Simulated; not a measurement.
Consider the hydrogenolysis of a C–Si bond: `CC(C)([SiH3])S` + H₂ → `CC(C)S` + SiH₄.

Calculated with an electronic-structure code (gas phase, PBE0-D4/def2-TZVP geometries, no zero-point term in ΔE). CCSD(T)/CBS adds triple-zeta CCSD(T) − MP2 to the extrapolated MP2 energy (def2 sets, frozen cores). This one scheme is used for every species. DFT in def2-TZVPP. B3LYP here is the variant with VWN-RPA as its local correlation; programs differ in this. One conformer a species, not always the lowest.

Q: Is it downhill or uphill in electronic energy at CCSD(T)/CBS, and by how much? (An estimate is asked.)

A: The calculation gave: Downhill: ΔE = -0.35 eV.

Q: What do these levels give: PBE-D4, B3LYP-D4, B2PLYP, PBE, r2SCAN, PBE0, HF/def2-TZVPP, CCSD/def2-TZVPP, HF/def2-QZVPP, SCS-MP2/def2-QZVPP, HF/CBS(def2), MP2/CBS(def2)? (Best estimate.)

A: the program gave: PBE-D4 -0.33, B3LYP-D4 -0.40, B2PLYP -0.48, PBE -0.45, r2SCAN -0.39, PBE0 -0.48, HF/def2-TZVPP -0.77, CCSD/def2-TZVPP -0.46, HF/def2-QZVPP -0.77, SCS-MP2/def2-QZVPP -0.37, HF/CBS(def2) -0.77, MP2/CBS(def2) -0.24 eV.

Largest T1 diagnostic among the species: 0.011.

From PBE to PBE0 (25 % exact exchange), in def2-TZVPP and without D4, ΔE moves by −0.03 eV. In def2-TZVPP, CCSD(T) changes the Hartree–Fock value by +0.39 eV (the triples alone add +0.07 eV) and MP2 changes it by +0.50 eV.

Wall times of runs on species here (2 to 15 atoms): PBE-D4/def2-TZVPP single point (4 runs), 0.1 to 4.4 s each on 2 to 4 threads, plus one NVIDIA H100 GPU for one of the runs; MP2/def2-QZVPP single point (2 runs), 6 to 14 s each on 2 to 4 threads, plus one NVIDIA H100 GPU for one of the runs. The processor was AMD EPYC 7R13 (where recorded). Some hosts and some GPUs were shared with other jobs. The program was a development build.
